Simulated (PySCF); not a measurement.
## Basis-set dependence of population analyses: `O=C1CC[C@@H]1[SiH3]`

Species: C4H8OSi.
SMILES with atom numbers: `[O:1]=[C:2]1[CH2:3][CH2:4][C@@H:5]1[SiH3:6]` (hydrogens: H7, H8 on C3; H9, H10 on C4; H11 on C5; H12, H13, H14 on Si6)

Structure used (PBE0-D3(BJ)/def2-SVP), in Å, numbered top down from 1:
```xyz
14
C4H8OSi angstrom
O      0.7357    1.9006    1.7223
C      0.7410    0.9979    0.9389
C      1.7671    0.4617   -0.0541
C      0.8407   -0.7542   -0.2868
C     -0.2612   -0.0971    0.5930
Si    -1.7971    0.5234   -0.3248
H      2.7628    0.2686    0.3739
H      1.8903    1.1253   -0.9255
H      0.5700   -0.9453   -1.3354
H      1.2307   -1.6875    0.1422
H     -0.5983   -0.6696    1.4743
H     -2.6395    1.3698    0.5684
H     -2.5926   -0.6470   -0.8055
H     -1.3597    1.3239   -1.5098
```

PBE0 throughout (PySCF), one geometry, spherical d and f functions. Isolated species at its PBE0-D3(BJ)/def2-SVP geometry, gas phase. The first 7 of 12 kinds of atom are listed.

Mulliken charges (e):

```tsv
basis	functions	O1	C2	C3	C4	C5	Si6	H7
STO-3G	42	-0.196	+0.165	-0.177	-0.150	-0.248	+0.543	+0.087
6-31G	74	-0.387	+0.347	-0.376	-0.338	-0.546	+0.557	+0.208
pcSseg-0	74	-0.463	+0.367	-0.451	-0.475	-0.843	+0.593	+0.278
6-31G*	104	-0.396	+0.426	-0.431	-0.368	-0.455	+0.365	+0.211
cc-pVDZ	128	-0.192	+0.092	-0.064	-0.036	-0.258	+0.255	+0.068
def2-SVP	128	-0.189	+0.116	-0.084	+0.017	-0.443	+0.401	+0.076
aug-cc-pVDZ	214	-0.602	+0.572	+0.496	+0.896	+0.111	-0.699	-0.297
6-311+G(2d,p)	218	-0.415	+0.069	-0.123	-0.532	+0.050	+0.382	+0.149
def2-TZVP	240	-0.264	+0.105	-0.180	-0.219	-0.142	+0.129	+0.125
cc-pVTZ	296	-0.254	+0.183	-0.185	-0.172	-0.205	+0.152	+0.109
IGLO-III	299	-0.424	+0.361	-0.270	-0.218	-0.317	+0.711	+0.125
```

IAO charges (e):

```
        basis  functions      O1      C2      C3      C4      C5     Si6      H7
       STO-3G         42  -0.184  +0.199  -0.306  -0.251  -0.417  +0.641  +0.142
        6-31G         74  -0.366  +0.358  -0.339  -0.267  -0.426  +0.453  +0.167
     pcSseg-0         74  -0.348  +0.348  -0.346  -0.267  -0.451  +0.451  +0.169
       6-31G*        104  -0.385  +0.398  -0.332  -0.256  -0.452  +0.581  +0.160
      cc-pVDZ        128  -0.378  +0.395  -0.335  -0.259  -0.451  +0.575  +0.161
     def2-SVP        128  -0.378  +0.392  -0.328  -0.251  -0.453  +0.596  +0.158
  aug-cc-pVDZ        214  -0.403  +0.406  -0.340  -0.264  -0.452  +0.577  +0.166
6-311+G(2d,p)        218  -0.404  +0.407  -0.341  -0.265  -0.462  +0.609  +0.166
    def2-TZVP        240  -0.402  +0.409  -0.342  -0.265  -0.466  +0.619  +0.166
      cc-pVTZ        296  -0.398  +0.408  -0.343  -0.265  -0.463  +0.603  +0.166
     IGLO-III        299  -0.404  +0.408  -0.342  -0.266  -0.465  +0.618  +0.166
```

Hirshfeld charges (e):

```
        basis  functions      O1      C2      C3      C4      C5     Si6      H7
       STO-3G         42  -0.150  +0.103  -0.039  -0.024  -0.090  +0.352  +0.023
        6-31G         74  -0.242  +0.158  -0.065  -0.055  -0.113  +0.283  +0.052
     pcSseg-0         74  -0.227  +0.156  -0.070  -0.060  -0.112  +0.309  +0.049
       6-31G*        104  -0.244  +0.160  -0.064  -0.055  -0.113  +0.286  +0.053
      cc-pVDZ        128  -0.228  +0.157  -0.073  -0.062  -0.118  +0.307  +0.052
     def2-SVP        128  -0.236  +0.163  -0.076  -0.064  -0.119  +0.316  +0.053
  aug-cc-pVDZ        214  -0.243  +0.154  -0.084  -0.075  -0.132  +0.319  +0.060
6-311+G(2d,p)        218  -0.245  +0.150  -0.079  -0.071  -0.131  +0.323  +0.059
    def2-TZVP        240  -0.244  +0.155  -0.080  -0.071  -0.129  +0.315  +0.059
      cc-pVTZ        296  -0.241  +0.158  -0.080  -0.070  -0.126  +0.312  +0.058
     IGLO-III        299  -0.245  +0.153  -0.085  -0.075  -0.129  +0.316  +0.060
```

**Question.** Which scheme is steadiest as the basis changes?

**Answer.** Largest range over the bases for any column: Hirshfeld 0.09 e, IAO 0.22 e, Mulliken 1.43 e. Hirshfeld charges move least and Mulliken charges most, counted in e. Without the minimal STO-3G basis the ranges are Hirshfeld 0.04, IAO 0.17, Mulliken 1.43 e.

**Question.** How much do the charges still move between the two largest bases, cc-pVTZ and IGLO-III?

**Answer.** At most, over all atoms: Mulliken 0.559 e, IAO 0.015 e, Hirshfeld 0.005 e.

**Question.** What do the same runs give for the total energy, the frontier levels and the dipole moment?

**Answer.** 
```csv
basis,energy (Eh),HOMO (eV),LUMO (eV),μ (D)
STO-3G,-515.2953,-4.10,2.87,1.69
6-31G,-521.4071,-7.01,-0.52,2.96
pcSseg-0,-520.6358,-7.29,-0.73,2.83
6-31G*,-521.5082,-6.93,-0.42,2.76
cc-pVDZ,-521.5427,-6.98,-0.52,2.62
def2-SVP,-521.2721,-7.10,-0.60,2.70
aug-cc-pVDZ,-521.5585,-7.18,-0.84,3.00
"6-311+G(2d,p)",-521.6071,-7.23,-0.83,3.02
def2-TZVP,-521.6264,-7.19,-0.76,2.93
cc-pVTZ,-521.6213,-7.15,-0.71,2.85
IGLO-III,-521.6323,-7.21,-0.81,3.00
```

The dipole is fixed by the density alone, so its range of 1.33 D shows that the density itself changes with the basis, not only its division among atoms.

Time and hardware: 11 timed runs behind this (inputs of 14 atoms) needed 3.2 to 42 s of wall time each (median 12 s), on one thread of Arm Neoverse V2. Among them: PBE0/STO-3G NMR shielding, 3.2 s; PBE0/6-31G NMR shielding, 6.3 s; PBE0/def2-SVP NMR shielding, 11 s; PBE0/6-311+G(2d,p) NMR shielding, 25 s; PBE0/def2-TZVP NMR shielding, 30 s; PBE0/cc-pVTZ NMR shielding, 42 s. This isn't a like-for-like benchmark. The hosts were shared with other jobs, which can slow a run.
